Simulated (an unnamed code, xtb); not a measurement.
**Ranking isomers of CH3NSi2**

4 gas-phase structures of CH3NSi2, found in a search over its isomers (lower ones may exist). Each was relaxed with GFN2-xTB:

A. a singlet given by its coordinates
B. a singlet given by its coordinates
C. `N#[Si]C=[SiH2]`, a singlet
D. `C=[SiH][Si]#N`, a singlet

B (Å):

```
atom    x (Å)    y (Å)    z (Å)
   C  -0.1395  -2.2910   0.9100
   N   1.8249  -0.3063   0.9432
  Si   1.3658  -1.5968  -0.0792
  Si   2.3421   0.9344   1.8233
   H   0.0519  -2.3428   1.9825
   H  -0.4022  -3.2932   0.5717
   H  -1.0172  -1.6606   0.7631
```

Close contacts (Å): C1–Si3 1.93, N2–Si3 1.71, N2–Si4 1.61, C1–H5 1.09, C1–H6 1.09, C1–H7 1.09.

A (Å):

```xyz
7

C     0.9185   -1.3629    0.4649
N     0.2212   -2.1973   -0.3246
Si   -0.5745   -3.1678   -1.3096
Si    0.6277   -1.1132    2.1925
H     1.4387   -0.1847    2.9639
H    -0.4109   -1.7915    2.9519
H     1.7207   -0.8121   -0.0279
```

Close contacts (Å): C1–N2 1.34, C1–Si4 1.77, N2–Si3 1.60, C1–H7 1.09, Si4–H5 1.45, Si4–H6 1.45.

Make a reasoned guess at their ranking by r2SCAN-D4/def2-SVP//GFN2-xTB single-point energy.

Calculated order at r2SCAN-D4/def2-SVP//GFN2-xTB: B (0.000), A (1.146), C (3.552), D (3.572) eV. Less than 1 kcal/mol parts C and D, so the order within that pair means little.

Energies above the lowest of each column, in eV:

| structure | GFN2-xTB | HF/STO-3G | r2SCAN-D4/def2-SVP//GFN2-xTB |
| --- | --- | --- | --- |
| B | 0.000 | 0.000 | 0.000 |
| A | 0.771 | 2.676 | 1.146 |
| C | 1.074 | 5.998 | 3.552 |
| D | 1.217 | 5.611 | 3.572 |

Every level run on B puts it lowest or level with the lowest. Some further structures that were screened fall inside this span and aren't listed. Frequencies (r2SCAN-D4/def2-SVP) were run for B alone.

Over these structures GFN2-xTB departs from r2SCAN-D4/def2-SVP//GFN2-xTB by 1.114 eV on average once a common shift is removed. The r2SCAN-D4/def2-SVP//GFN2-xTB energy: about 1.8 s on a shared host (unnamed code, xtb 6.7.1).

Hardware used for the timed runs behind this: one thread of Intel Xeon at 2.7 GHz. The machines were shared, and the unnamed code was a development build.
